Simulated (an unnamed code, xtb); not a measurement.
# C2HK2O: which of two structures lies lower

Structure X: a doublet given by its coordinates. Structure Y: a doublet given by its coordinates. Both are isolated molecules in the gas phase, relaxed with r2SCAN-D4/def2-SVP.

X (Å):

```xyz
6

C    -1.5415    0.8481    0.0243
C    -0.3861    1.2891    0.2339
K    -5.0704   -0.1573    0.5283
K    -1.9958    1.4873    2.6521
O    -2.7247    0.4853    0.1057
H     0.5967    1.4923   -0.1606
```

Close contacts (Å): C1–C2 1.25, C1–K4 2.74, C1–O5 1.24, C2–K4 2.91, K3–K4 4.08, K3–O5 2.47, K4–O5 2.83, C2–H6 1.08.

Y (Å):

```xyz
6

C    -2.8689    1.2341    0.4606
C    -1.6294    1.4606    0.3374
K    -1.2069   -1.1041   -0.6454
K    -1.1464    0.4954    2.8981
O    -0.4027    1.3485    0.3672
H    -3.8445    1.6641    0.2829
```

Close contacts (Å): C1–C2 1.27, C1–K3 3.07, C1–K4 3.07, C2–K3 2.78, C2–K4 2.78, C2–O5 1.23, K3–K4 3.89, K3–O5 2.77, K4–O5 2.77, C1–H6 1.08.

Energies in hartree; the thermal terms are from r2SCAN-D4/def2-SVP harmonic frequencies (ideal gas, rigid rotor, one conformer each, 298.15 K, 1 atm) and include the zero-point energy:

```
                               X            Y
E, CCSD(T)/def2-SVP  −1349.792319  −1349.790692
    E, MP2/def2-SVP  −1349.756836  −1349.755711
  E, MP2/def2-TZVPP  −1350.417567  −1350.418493
  zero-point energy      0.021567      0.021600
       H(298 K) − E      0.029710      0.029678
       G(298 K) − E     −0.012673     −0.012182
```

Question: Correct the CCSD(T) difference for the basis set by the MP2 change, then work out ΔE, ΔE₀, ΔH and ΔG for X → Y in kJ/mol (1 Eh = 2625.50 kJ/mol) and the equilibrium ratio [Y]/[X].

Answer: 1. Differences Y − X: CCSD(T) +0.001627, MP2 in the small set +0.001125, MP2 in the large set −0.000926 Eh.
2. ΔE = +0.001627 + (−0.000926 − (+0.001125)) = −0.000424 Eh = −1.11 kJ/mol.
3. ΔE₀ = ΔE + ΔZPE = −0.000424 + (+0.000033) Eh = −1.03 kJ/mol.
4. ΔH = ΔE + (−0.000032) Eh = −1.20 kJ/mol.
5. ΔG = ΔE + (+0.000491) Eh = +0.18 kJ/mol, so ΔS = (ΔH − ΔG)/T = −4.6 J/(mol K).
6. kT = 0.9442 mEh, so K = [Y]/[X] = exp(−ΔG/kT) = exp(−0.07) ≈ 0.93.

The two are too close for this level to say which is favoured. An error of 4 kJ/mol in ΔG would change K by a factor of 5. Mirror images and further conformers aren't counted.

Other levels gave ΔE = −0.9 (r2SCAN-D4/def2-SVP); +19.7 (HF/def2-SVP); +3.0 (MP2/def2-SVP); +4.3 (CCSD(T)/def2-SVP) kJ/mol. Open shells are spin-unrestricted. The correlated steps freeze 13 core orbitals; the last core shell of K is correlated, in a basis made for valence electrons. Programs: unnamed code.

The unnamed code was a development build.
